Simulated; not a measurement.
Basis-set extrapolation for CH8AlNOSi, SMILES `C[O][Al]([NH2])[SiH3]` (PBE0-D4/def2-TZVP geometry, frozen core). Multiplicity 1, RHF reference.

```
                      def2-TZVPP   def2-QZVPP
                 HF  -702.864415  -702.889372
    MP2 correlation    -0.831177    -0.892166
CCSD(T) correlation    -0.915249      not run
```

Energies in hartree. Use E(X) = E(∞) + A·exp(−7.88·√X) for Hartree–Fock and E(X) = E(∞) + B·X^(−2.97) for correlation, with X = 3 and 4, and add CCSD(T) minus MP2 of the smaller set to the MP2 limit.

Problem. What is the CCSD(T) energy at the basis-set limit?

Solution. HF limit: -702.889372 + (-0.024957) × 0.13774 = -702.89281. MP2 limit: -0.892166 + (-0.060989) × 0.74074 = -0.93734. Higher-order term: -0.915249 − (-0.831177) = -0.08407. Total: -703.91422 hartree, 84.4 kcal/mol below CCSD(T)/def2-TZVPP.

Wall times of runs on this molecule (13 atoms): PBE0-D4/def2-TZVPP single point, 4.1 s; CCSD(T)/def2-TZVPP single point, 4.2 min. They ran on 4 threads of Arm Neoverse V1. The hosts were shared with other jobs. The program was a development build.
